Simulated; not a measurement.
Values are calculated unless marked as measured or tabulated.
Sg-, 107 electrons, occupied as [Rn] 5f14 6d5 7s2. Level of theory: scalar-relativistic Kohn-Sham, PBE, spin-unpolarised, spherical densities, point nucleus; hard spherical wall at 2.5 bohr (a radial shooting solver on a logarithmic mesh with Libxc functionals).

Radial electron density D(r) = 4 pi r^2 rho(r):

| r (bohr) | D(r) (e/bohr) |
|---|---|
| 0.0008188 | 40.62 |
| 0.001075 | 54.13 |
| 0.001411 | 70.86 |
| 0.001852 | 90.62 |
| 0.00243 | 112.4 |
| 0.00319 | 134.0 |
| 0.004187 | 151.9 |
| 0.005496 | 161.8 |
| 0.007214 | 160.4 |
| 0.009469 | 149.6 |
| 0.01243 | 138.8 |
| 0.01631 | 143.4 |
| 0.02141 | 171.6 |
| 0.02811 | 207.8 |
| 0.03689 | 216.2 |
| 0.04843 | 188.1 |
| 0.06356 | 173.6 |
| 0.08343 | 204.0 |
| 0.1095 | 208.5 |
| 0.1437 | 156.5 |
| 0.1887 | 148.9 |
| 0.2477 | 162.4 |
| 0.3251 | 105.5 |
| 0.4267 | 63.86 |
| 0.5601 | 63.44 |
| 0.7351 | 48.10 |
| 0.9649 | 29.66 |
| 1.267 | 19.84 |
| 1.662 | 13.73 |
| 2.182 | 3.222 |

D(r) has 5 maxima, at r = 0.00610, 0.0341, 0.0979, 0.232, 0.530 bohr, and minima at 0.0136, 0.0601, 0.169, 0.459 bohr, inside which lie 1.80, 10.58, 30.34, 63.26 electrons.

The calculation behind this took 0.22 s (wall time) on one thread (processor not recorded).
